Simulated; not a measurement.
`BC[SiH2]CF` + `N=C=N` → `BN=C=N` + `C[SiH2]CF`  (ligand exchange at a B–C bond)

Program: an electronic-structure code. Geometries: PBE0-D4/def2-TZVP. ΔE: electronic, gas phase. CCSD(T)/CBS adds triple-zeta CCSD(T) − MP2 to the extrapolated MP2 energy (def2 sets, frozen cores). This one scheme is used for every species. DFT in def2-TZVPP. One conformer a species, not always the lowest.

`BC[SiH2]CF`:

Cartesian coordinates in Å:
```
B -0.597 -1.148 -1.909
C -0.141 -1.058 -0.449
Si -0.075 0.774 0.007
C 0.562 0.937 1.785
F 1.802 0.319 1.910
H 0.197 -1.065 -2.802
H -1.761 -1.232 -2.182
H 0.885 -1.396 -0.265
H -0.828 -1.501 0.278
H 0.832 1.517 -0.906
H -1.425 1.399 -0.035
H -0.125 0.467 2.497
H 0.674 1.988 2.070
```

`N=C=N`:

Z-matrix (Å, degrees):
```
N
C 1 1.217
H 1 1.010 2 119.5
N 2 1.217 1 171.2 3 -135.2
H 4 1.010 2 119.5 1 -135.2
```

`BN=C=N`:

Cartesian coordinates in Å:
```
B -1.193 -0.618 0.814
N -0.114 -0.173 0.065
C 0.803 0.270 -0.565
N 1.767 0.577 -1.246
H -1.855 0.181 1.409
H -1.432 -1.788 0.845
H 2.024 1.552 -1.322
```

`C[SiH2]CF`:

Cartesian coordinates in Å:
```
C -0.244 1.562 0.045
Si 0.660 -0.036 0.379
C -0.321 -1.509 -0.300
F -0.557 -1.341 -1.664
H 0.336 2.421 0.391
H -1.211 1.578 0.553
H -0.419 1.679 -1.027
H 2.006 -0.024 -0.256
H 0.827 -0.272 1.841
H -1.292 -1.605 0.199
H 0.217 -2.453 -0.162
```

```csv
level,ΔE (kcal/mol),difference from CCSD(T)/CBS
r2SCAN-D4,-24.0,-1.2
r2SCANh-D4,-24.0,-1.2
BHLYP-D4,-25.3,-2.5
PBE-QIDH,-23.4,-0.6
BLYP,-26.6,-3.8
r2SCANh,-24.1,-1.3
r2SCAN0,-24.1,-1.3
BHLYP,-26.0,-3.2
RPA@PBE/def2-TZVPP,-21.8,1.0
MP2/def2-QZVPP,-23.4,-0.6
CCSD(T)/CBS,-22.8,0
```

What do rigid-rotor, harmonic-oscillator terms from PBE0-D4/def2-TZVP frequencies (298.15 K, 1 bar) make of the CCSD(T)/CBS value? (Best estimate.)

Computed: ΔZPE = +0.5 kcal/mol, ΔH = -22.3 kcal/mol, ΔS = 10 J/(mol·K), ΔG = -23.0 kcal/mol. Modes under 50 cm⁻¹ make the entropy rough.

Largest T1 diagnostic among the species: 0.017.

In def2-TZVPP, CCSD(T) changes the Hartree–Fock value by +2.8 kcal/mol (the triples alone add +0.2 kcal/mol) and MP2 changes it by +2.1 kcal/mol. The D4 term adds +0.8 kcal/mol with B3LYP and +0.4 kcal/mol with PBE0; it sums over pairs of atoms, weighted by their polarisabilities, and B3LYP, whose exchange is more repulsive, gets the larger term.

B3LYP here is the variant with VWN-RPA as its local correlation; programs differ in this.

CCSD(T)/CBS has its own doubt, a few kJ/mol and more with outer-core shells, so smaller differences from it don't rank the levels.

Wall-clock times of runs on species here (5 to 13 atoms): PBE0-D4/def2-TZVPP single point (4 runs), 0.8 to 3.8 s each on 2 to 4 threads; r2SCANh-D4/def2-TZVPP single point (4 runs), 1.6 to 7 s each on 2 to 4 threads; r2SCAN-D4/def2-TZVPP single point (4 runs), 1.7 to 7 s each on 2 to 4 threads; CCSD(T)/def2-QZVPP single point, 23 s on 4 threads; MP2/def2-QZVPP single point (3 runs), 8 to 37 s each on 2 to 4 threads; CCSD(T)/def2-TZVPP single point (4 runs), 2.4 s to 8.8 min each on 2 to 4 threads. They ran on various Arm Neoverse processors. The hosts were shared with other jobs. The program was a development build.
